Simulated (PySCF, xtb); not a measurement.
Al2(mu-NH2)2(F)4 (Al2F4H4N2), SMILES [F][Al]([F])[NH2].[F][Al]([NH2])[F] (of the two monomers; the molecule is their bridged dimer), neutral, multiplicity 1. One conformer was computed; it need not be the lowest.

Harmonic wavenumbers (cm⁻¹) from GFN2-xTB (xtb) at its own minimum, in rising order: 42, 80, 123, 126, 133, 145, 185, 191, 197, 304, 374, 428, 465, 491, 534, 568, 581, 616, 696, 741, 783, 814, 874, 887, 1422, 1429, 3316, 3320, 3333, 3339.

**Question.** What does B3LYP-D3(BJ)/def2-SVP run with PySCF give at its own minimum? (The exact figures need the calculation; the answer reports its results.)

**Answer.** 49, 103, 129, 162, 194, 224, 226, 226, 254, 380, 497, 530, 548, 611, 648, 663, 764, 765, 789, 813, 852, 883, 961, 962, 1543, 1553, 3490, 3492, 3559, 3560. Paired by order, the mean absolute difference is 96 cm⁻¹ and the zero-point energies are 37.9 and 42.1 kcal/mol.
